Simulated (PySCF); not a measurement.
Correlation energy of Db⁹²⁺ (dubnium, charge +92)

Starting occupation: [Ne] 3s2 3p1, 3p3/2 with m_j = +3/2. Calculation: PySCF 2.14, in an even-tempered Gaussian basis (17 s from 44 bohr⁻², ratio 2.4; 15 p from 57 bohr⁻², ratio 2.4; 4 d from 180 bohr⁻², ratio 2.6; 4 f from 270 bohr⁻², ratio 2.6); X2C-1e with screened-nucleus spin-orbit coupling, Gaussian nucleus. Frozen: 1s2; 11 electrons correlated; the 48 highest virtual spinors left out.

MP2 pair energies summed by pair of shells (mhartree):

```
       pair   energy  share (%)
2p1/2-2p3/2  -111.81       18.1
3s1/2-3s1/2  -102.69       16.7
2p3/2-2p3/2  -101.47       16.5
2p3/2-3s1/2   -55.08        8.9
2p3/2-2s1/2   -49.64        8.1
3p3/2-3s1/2   -47.50        7.7
2p1/2-2s1/2   -34.09        5.5
2p1/2-2p1/2   -30.10        4.9
2p1/2-3s1/2   -22.19        3.6
2p3/2-3p3/2   -19.35        3.1
2s1/2-2s1/2   -16.17        2.6
2s1/2-3s1/2   -12.38        2.0
2p1/2-3p3/2    -9.00        1.5
2s1/2-3p3/2    -4.72        0.8
```

Total MP2 correlation energy: -616.18 mhartree.

At this charge the one-electron X2C treatment keeps the bare 1/r₁₂, with no two-electron picture change or Breit term. The effect here is smaller than on the frozen 1s shell.
